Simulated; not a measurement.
`[CH3][AlH][CH2]N[SiH3]` + `CO[CH2][GeH3]` → `CO[CH2][AlH][CH3]` + `[SiH3]N[CH2][GeH3]`  (redistribution)

Program: an electronic-structure code. Geometries: PBE0-D4/def2-TZVP. ΔE: electronic, gas phase. CBS: MP2 limit from def2 TZ/QZ plus the TZ coupled-cluster correction, frozen cores. DFT in def2-TZVPP. HSE06 is defined as in plane-wave codes. For Ge outer-core shells are correlated without core-valence functions, which leaves a few kJ/mol of doubt a bond. Scalar relativity is left out up to krypton. Each species was taken in one conformer, which may not be the lowest.

| level | ΔE (kJ/mol) | difference from CCSD(T)/CBS |
| --- | --- | --- |
| LDA (SPW92) | 20.5 | 4.5 |
| BLYP-D4 | 9.2 | -6.8 |
| r2SCAN0-D4 | 17.8 | 1.8 |
| ωB97X-V | 15.4 | -0.6 |
| r2SCAN | 16.4 | 0.4 |
| r2SCANh | 16.8 | 0.8 |
| HSE06 | 16.3 | 0.3 |
| LC-ωPBE | 18.1 | 2.1 |
| HF/def2-SVP | 4.6 | -11.4 |
| MP2/CBS(def2) | 16.3 | 0.3 |
| CCSD(T)/CBS | 16.0 | 0 |

Largest T1 diagnostic among the species: 0.011.

Leaving LDA and LC-ωPBE aside and taking each functional with its dispersion term where it has one, the values, not all of them listed here, spread over 8.8 kJ/mol, from BLYP-D4 to PBE-QIDH. LDA lies +6.2 kJ/mol from PBE without D4. At CCSD(T), def2-SVP lies −3.4 kJ/mol from the extrapolated value and def2-TZVPP −0.6 kJ/mol.

CCSD(T)/CBS has its own doubt, a few kJ/mol and more with outer-core shells, so smaller differences from it don't rank the levels.

Wall times of runs on species here (12 to 15 atoms): BLYP-D4/def2-TZVPP single point (4 runs), 2.1 to 3.1 s each; r2SCAN0-D4/def2-TZVPP single point (4 runs), 4 to 7 s each; wB97X-V/def2-TZVPP single point (4 runs), 7.5 to 12 s each; CCSD(T)/def2-TZVPP single point (4 runs), 3.7 to 9.2 min each. They ran on 4 threads of various Arm Neoverse and Intel Xeon processors (where recorded). Some hosts were shared, so the times are rough. The program was a development build.
